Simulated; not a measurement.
Reactions of ClH5OSSi2 (`O[Si]([SiH3])(S)Cl`).

Computed with an electronic-structure code on PBE0-D4/def2-TZVP structures; ΔE is electronic, products minus reactants. CCSD(T)/CBS is the MP2 limit (def2-TZVPP, def2-QZVPP) plus CCSD(T) − MP2 in def2-TZVPP, frozen cores. This one scheme is used for every species, atoms too. DFT in def2-TZVPP. Open shells (•) are unrestricted, without spin–orbit coupling. Spin–orbit coupling would lower the free atoms: a little for Cl, O, S, Si. Bonds to Br, Ga are less sure, by a few kJ/mol each and by 10 to 20 or more in all where they break to atoms, as the def2 sets lack core-valence functions. Scalar relativity is left out up to krypton. Each species was taken in one conformer, which may not be the lowest.

```json
{"reaction": "`O[Si]([SiH3])(S)Cl` + `[SiH3][GaH][SH]` → `O[Si]([SiH3])([SiH3])Cl` + `[SH][GaH][SH]`", "r2SCAN-D4 (kJ/mol)": "-2", "B2PLYP (kJ/mol)": "-3", "CCSD(T)/CBS(def2) (kJ/mol)": "-1"}
{"reaction": "`O[Si]([SiH3])(S)Cl` + H–F → `O[Si](F)([SiH3])S` + HCl", "r2SCAN-D4 (kJ/mol)": "-44", "B2PLYP (kJ/mol)": "-49", "CCSD(T)/CBS(def2) (kJ/mol)": "-40"}
{"reaction": "`O[Si]([SiH3])(S)Cl` + CH₄ → `C[Si](O)([SiH3])S` + HCl", "r2SCAN-D4 (kJ/mol)": "109", "B2PLYP (kJ/mol)": "108", "CCSD(T)/CBS(def2) (kJ/mol)": "105"}
{"reaction": "`O[Si]([SiH3])(S)Cl` → `O[SiH3]` + `S[Si]Cl`", "r2SCAN-D4 (kJ/mol)": "169", "B2PLYP (kJ/mol)": "140", "CCSD(T)/CBS(def2) (kJ/mol)": "155"}
{"reaction": "`O[Si]([SiH3])(S)Cl` → `O[Si]S` + `[SiH3]Cl`", "r2SCAN-D4 (kJ/mol)": "171", "B2PLYP (kJ/mol)": "140", "CCSD(T)/CBS(def2) (kJ/mol)": "156"}
{"reaction": "`O[Si]([SiH3])(S)Cl` + H₂ → `O[SiH]([SiH3])S` + HCl", "r2SCAN-D4 (kJ/mol)": "98", "B2PLYP (kJ/mol)": "88", "CCSD(T)/CBS(def2) (kJ/mol)": "92"}
{"reaction": "`O[Si]([SiH3])(S)Cl` → `[SH]`• + `O[Si]([SiH3])Cl`•", "r2SCAN-D4 (kJ/mol)": "370", "B2PLYP (kJ/mol)": "365", "CCSD(T)/CBS(def2) (kJ/mol)": "390"}
{"reaction": "`O[Si]([SiH3])(S)Cl` + `[OH][GaH][Br]` → `[SiH3][O][GaH][Br]` + `O[SiH](S)Cl`", "r2SCAN-D4 (kJ/mol)": "-91", "B2PLYP (kJ/mol)": "-103", "CCSD(T)/CBS(def2) (kJ/mol)": "-99"}
{"reaction": "`O[Si]([SiH3])(S)Cl` + `CC(O)(S)S` → `OC([SiH3])(S)S` + `C[Si](O)(S)Cl`", "r2SCAN-D4 (kJ/mol)": "-17", "B2PLYP (kJ/mol)": "-19", "CCSD(T)/CBS(def2) (kJ/mol)": "-19"}
{"reaction": "`O[Si]([SiH3])(S)Cl` → Cl• + 5 H• + O• + S• + 2 Si•", "r2SCAN-D4 (kJ/mol)": "3262", "B2PLYP (kJ/mol)": "3185", "CCSD(T)/CBS(def2) (kJ/mol)": "3262"}
```

Largest T1 diagnostic: 0.015, for `O[Si]([SiH3])Cl`•.

Wall-clock times of runs on species here (2 to 13 atoms): PBE0-D4/def2-TZVPP single point (23 runs), 0.05 to 20 s each on 2 to 4 threads; CCSD(T)/def2-QZVPP single point (9 runs), 0.15 s to 9 min each on 2 to 4 threads, plus one NVIDIA H100 GPU for one of the runs; PBE0-D4/def2-TZVP relaxation (23 runs), 0.15 s to 2.7 min each on 2 to 4 threads, plus one NVIDIA H100 GPU for one of the runs; PBE0-D4/def2-TZVP vibrational analysis (19 runs), 0.15 s to 3.5 min each on 2 to 4 threads, plus one NVIDIA H100 GPU for one of the runs. They ran on various AMD EPYC, Arm Neoverse and Intel Xeon processors (where recorded). Some hosts and some GPUs were shared with other jobs. The program was a development build.
